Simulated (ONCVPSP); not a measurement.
Transferability test, ONCV potential for Pu

- Element: plutonium (Pu)
- Generator: ONCVPSP 4.0.1
- Type: optimised norm-conserving Vanderbilt (ONCV)
- Functional: PBEsol
- Relativity: scalar-relativistic
- Frozen core: [Xe] 4f14 5d10
- Valence charge: 16
- Reference configuration: 5f6 6s2 6p6 7s2
- Partial waves: 6s+7s: rc 2.55 bohr, ncon 5, nbas 8, qcut 6.2 1/bohr, 2 projectors; 6p: rc 2.10 bohr, ncon 3, nbas 6, qcut 5.5 1/bohr, 1 projector; d scattering state at 0.11 Ha: rc 2.10 bohr, ncon 3, nbas 7, qcut 4.4 1/bohr, 2 projectors, debl 2.2 Ha; 5f: rc 1.10 bohr, ncon 4, nbas 7, qcut 9.4 1/bohr, local
- Local potential: the f channel
- Core correction: Teter function, fcfact 6, rcfact 1.5

In the d channel the program set the typed energies aside and used 0.050, 2.250 Ha.

Energies are relative to the spin-unpolarised reference configuration 5f6 6s2 6p6 7s2; without spin polarisation the order of configurations can differ from experiment. Not all tests gave a result: 1 of 4 tests not solved or not reliable.

```json
{"valence configuration": "5f6 6s2 6p6 7s1", "charge": "+1", "ΔE all-electron (eV)": "6.357", "error AE − PS (meV)": "-4.7"}
{"valence configuration": "5f6 6s2 6p6 7s0", "charge": "+2", "ΔE all-electron (eV)": "18.006", "error AE − PS (meV)": "-14"}
{"valence configuration": "5f6 6s2 6p6 6d1 7s1", "charge": "0", "ΔE all-electron (eV)": "2.567", "error AE − PS (meV)": "-10"}
```

Levels in the configuration 5f6 6s2 6p6 6d1 7s1:

| level | all-electron (eV) | pseudo (eV) |
| --- | --- | --- |
| 5f | -1.530 | -1.549 |
| 6s | -48.557 | -48.572 |
| 6p | -21.934 | -21.924 |
| 7s | -3.708 | -3.710 |
| 6d | -1.113 | -1.107 |

Note: ghosts flagged at negative energy: s at -507.9 eV, p at -151.4 eV; GHOST(+) flagged for d at 66.0 eV. A true bound ghost makes a file unfit for plane-wave use.

Timing: the ONCVPSP run behind this needed 5.4 s of wall time on one thread (processor not recorded).
